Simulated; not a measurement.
CoH(CO)4 (C4HCoO4), relaxed as a triplet with UKS r2SCAN-D4/def2-SVP, starting from the r2SCAN-D4/def2-SVP geometry of the neutral singlet. Force threshold 0.02 eV/Å.

At r2SCAN-D4/def2-SVP a singlet of charge 0 lies 2.11 eV below the triplet, each at its own geometry.

Start:

```xyz
10

Co    0.046    0.033    0.036
H     1.050    0.768    0.827
C    -1.171   -0.857   -0.922
O    -1.951   -1.428   -1.536
C    -0.826    1.560    0.285
O    -1.339    2.568    0.479
C     0.187   -1.057    1.430
O     0.322   -1.722    2.356
C     1.390    0.047   -1.124
O     2.294    0.088   -1.830
```

| step | energy (eV) | largest force component (eV/Å) | SCF passes |
| --- | --- | --- | --- |
| 1 | -49957.3368 | 3.450 | 88 |
| 2 | -49958.1483 | 2.086 | 40 |
| 3 | -49958.5676 | 1.281 | 37 |
| 4 | -49958.7014 | 1.076 | 35 |
| 5 | -49958.8149 | 0.874 | 34 |
| 6 | -49958.8616 | 0.597 | 32 |
| 7 | -49958.8702 | 0.280 | 27 |
| 8 | -49958.8718 | 0.041 | 28 |
| 9 | -49958.8724 | 0.124 | 28 |
| 10 | -49958.8740 | 0.120 | 28 |
| 11 | -49958.8760 | 0.104 | 27 |
| 12 | -49958.8773 | 0.173 | 27 |
| 13 | -49958.8786 | 0.488 | 31 |
| 14 | -49958.8827 | 0.260 | 28 |
| 15 | -49958.8861 | 0.062 | 27 |
| 16 | -49958.8879 | 0.139 | 27 |
| 17 (rejected) | -49958.8841 | 0.478 | 34 |
| 18 | -49958.8886 | 0.105 | 28 |
| 19 | -49958.8895 | 0.076 | 26 |
| 20 | -49958.8901 | 0.043 | 29 |
| 21 | -49958.8902 | 0.013 | 29 |

Force components are those of the run's own axes.

End:

```xyz
10

Co    0.0925   -0.1008   -0.0005
H     1.3548    0.3140    0.7737
C    -1.1557   -1.0385   -0.9918
O    -2.0029   -1.5148   -1.5957
C    -0.7454    1.5094    0.3003
O    -1.1932    2.5350    0.5326
C    -0.1802   -0.9374    1.7281
O     0.1925   -1.5765    2.6084
C     1.3042    0.4231   -1.4219
O     2.3335    0.3864   -1.9332
```

By distances, no bond broke or formed. The bond that changes most is Co1–C9, from 1.78 to 1.94 Å (atoms count from 1).

No frequencies were taken in this run, so the end may be a saddle point.

Hardware: 4 threads of Arm Neoverse V2 on a shared host. Wall time 1.9 min.
